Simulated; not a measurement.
Reactions of BH₇Si₂ (`[SiH3]B[SiH3]`).

Program: an electronic-structure code. Geometries: PBE0-D4/def2-TZVP. ΔE: electronic, gas phase. CBS: MP2 limit from def2 TZ/QZ plus the TZ coupled-cluster correction, frozen cores. This one scheme is used for every species. DFT in def2-TZVPP. For Ge outer-core shells are correlated without core-valence functions, which leaves a few kJ/mol of doubt a bond. Scalar relativity is left out up to krypton. One conformer a species, not always the lowest. Close contacts that the SMILES don't draw, and that count in the energies: S···Al 2.50 Å in `[AlH2][CH](S)O[SiH3]`.

```json
{"reaction": "`[SiH3]B[SiH3]` + `BSCS` → `BSCB[SiH3]` + `[SiH3]S`", "ωB97M-V (kcal/mol)": "-31.2", "ωB97X-V (kcal/mol)": "-30.0", "B2PLYP (kcal/mol)": "-30.2"}
{"reaction": "`[SiH3]B[SiH3]` + CH₃OH → `COB[SiH3]` + SiH₄", "ωB97M-V (kcal/mol)": "-40.6", "ωB97X-V (kcal/mol)": "-39.5", "B2PLYP (kcal/mol)": "-41.5"}
{"reaction": "`[SiH3]B[SiH3]` + `C[SiH3]` → `C[SiH2]B[SiH3]` + SiH₄", "ωB97M-V (kcal/mol)": "-0.1", "ωB97X-V (kcal/mol)": "0.0", "B2PLYP (kcal/mol)": "0.4"}
{"reaction": "`[SiH3]B[SiH3]` + `[AlH2][CH](S)O[SiH3]` → `[AlH2][B]([SiH3])[SiH3]` + `[SiH3]OCS`", "ωB97M-V (kcal/mol)": "4.0", "ωB97X-V (kcal/mol)": "2.6", "B2PLYP (kcal/mol)": "3.2"}
{"reaction": "`[SiH3]B[SiH3]` + `BSCO` → `BSCB[SiH3]` + `O[SiH3]`", "ωB97M-V (kcal/mol)": "-44.8", "ωB97X-V (kcal/mol)": "-42.9", "B2PLYP (kcal/mol)": "-44.5"}
{"reaction": "`[SiH3]B[SiH3]` + `[SiH3][SiH3]` → `[SiH3]B[SiH2][SiH3]` + SiH₄", "ωB97M-V (kcal/mol)": "-3.0", "ωB97X-V (kcal/mol)": "-2.3", "B2PLYP (kcal/mol)": "-2.6"}
{"reaction": "`[SiH3]B[SiH3]` + `[Cl][GeH3]` → `[SiH3][BH][GeH2][Cl]` + SiH₄", "ωB97M-V (kcal/mol)": "-3.7", "ωB97X-V (kcal/mol)": "-3.3", "B2PLYP (kcal/mol)": "-3.9"}
{"reaction": "`[SiH3]B[SiH3]` + `N=C=CN` → `N=C=CNB[SiH3]` + SiH₄", "ωB97M-V (kcal/mol)": "-42.8", "ωB97X-V (kcal/mol)": "-41.2", "B2PLYP (kcal/mol)": "-43.7"}
```

Q: Give the CCSD(T)/CBS values in the same order. (Estimate.)

A: the program gave: -30.2, -39.2, 0.0, 2.8, -44.9, -3.0, -4.3, -42.1 kcal/mol.

Largest T1 diagnostic: 0.016, for `N=C=CNB[SiH3]`.

Wall times of runs on species here (5 to 13 atoms): PBE0-D4/def2-TZVPP single point (20 runs), 0.45 to 13 s each; B97M-V/def2-TZVPP single point (15 runs), 2 to 22 s each; wB97X-V/def2-TZVPP single point (20 runs), 1.9 to 27 s each; PBE0-D4/def2-TZVP relaxation (20 runs), 2 s to 8.1 min each; CCSD(T)/def2-TZVPP single point (20 runs), 1 s to 17 min each; PBE0-D4/def2-TZVP vibrational analysis (15 runs), 9 s to 6.1 min each. They ran on 2 to 4 threads of various AMD EPYC, Arm Neoverse and Intel Xeon processors (where recorded). Some hosts were shared, so the times are rough. The program was a development build.
